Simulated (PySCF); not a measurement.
**A survey of ³³S NMR shifts**

Averaged over atoms made equivalent by symmetry, fast rotation or ring inversion, in vacuum, one computed conformer, no relativistic terms. Structure optimised with GFN2-xTB; NMR shieldings at PBE0/pcSseg-1/GIAO; PySCF 2.14.0 with density-fitted response routines.

Shieldings were converted by a linear fit to measured shifts: ³³S: δ = 158.28 − 0.937σ (rms 33.3 ppm, 20 shifts vs sulfate, solution or neat liquid). A few per cent of atoms miss by over 2 rms, more outside the fitted compound classes.

Question: Give the ³³S shifts of `CS[SiH2]P([SiH3])[SiH3]`, `C#CC1(C=C)CSC1`, `C#C[C@@]1(C)SC[C@@H]1C(F)(F)F`, `O=S1(=O)CCCC1`.

Answer: 
```csv
compound,environment,δ (ppm)
CS[SiH2]P([SiH3])[SiH3],"sulfur bonded to C, Si",-522
C#CC1(C=C)CSC1,sulfide sulfur,-379
C#C[C@@]1(C)SC[C@@H]1C(F)(F)F,sulfide sulfur,-198
O=S1(=O)CCCC1,sulfone sulfur,13
```

Question: Match the shifts 772, 530, -93, -214, -379, -508 ppm to `Cc1csc(CC(F)(F)F)c1`, `CS[Si@@H]([SiH3])[SiH2]P`, `C#C[C@](C)([SiH3])C(=S)CF`, `C#CC1(C=C)CSC1`, `CC1SCCS1`, `C=CCC#CC(C)=S`.

Answer: 772: C=CCC#CC(C)=S (thione sulfur); 530: C#C[C@](C)([SiH3])C(=S)CF (thione sulfur); -93: Cc1csc(CC(F)(F)F)c1 (aromatic ring sulfur); -214: CC1SCCS1 (sulfide sulfur); -379: C#CC1(C=C)CSC1 (sulfide sulfur); -508: CS[Si@@H]([SiH3])[SiH2]P (sulfur bonded to C, Si).

Run times: 10 timed runs behind this (PBE0/pcSseg-1 NMR shielding; inputs of 14 to 18 atoms) took 17 to 83 s of wall time each (median 43 s), on one thread of various Arm Neoverse and Intel Xeon processors (where recorded). Some hosts were shared, so the times are rough.
